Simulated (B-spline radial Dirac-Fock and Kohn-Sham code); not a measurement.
# Elastic scattering of 1.7 keV electrons by neutral meitnerium

Model: relativistic (Dirac) partial waves in the static field of the Dirac-Fock atom with Furness-McCarthy exchange, without polarisation or absorption potentials. Program: a radial finite-basis atomic code.

| θ (°) | dσ/dΩ (a₀²/sr) | Sherman function |
| --- | --- | --- |
| 0 | 196 | 0.000 |
| 0.5 | 194 | 0.000 |
| 1 | 188 | 0.000 |
| 2 | 165 | 0.000 |
| 4 | 104 | 0.001 |
| 8 | 28.1 | 0.001 |
| 12 | 8.65 | -0.001 |
| 16 | 3.72 | -0.012 |
| 24 | 1.24 | -0.026 |
| 32 | 0.619 | 0.030 |
| 45 | 0.295 | 0.115 |
| 60 | 0.0942 | -0.266 |
| 75 | 0.133 | -0.017 |
| 90 | 0.115 | 0.315 |
| 105 | 0.00568 | -0.684 |
| 120 | 0.169 | -0.216 |
| 135 | 0.161 | -0.084 |
| 150 | 0.0110 | -0.359 |
| 165 | 0.512 | -0.029 |
| 180 | 0.996 | 0.000 |

The total elastic cross section is 9.22 a₀², the first transport cross section 1.89 a₀² and the second, weighted with (3/2) sin²θ, 1.89 a₀². The mean deflection is ⟨1 − cos θ⟩ = 0.204, and 8.4 % of the collisions scatter beyond 90°.

On this grid of angles the cross section has minima near 60°, 105°, 150°, from interference among the few low partial waves with large phase shifts.

Phase shifts modulo π (rad) for κ = −1 to −5: -0.396, 0.285, 1.349, -0.674, 0.674.

Values without a named source are computed, but for edge energies of neutral atoms, which are taken from tables.
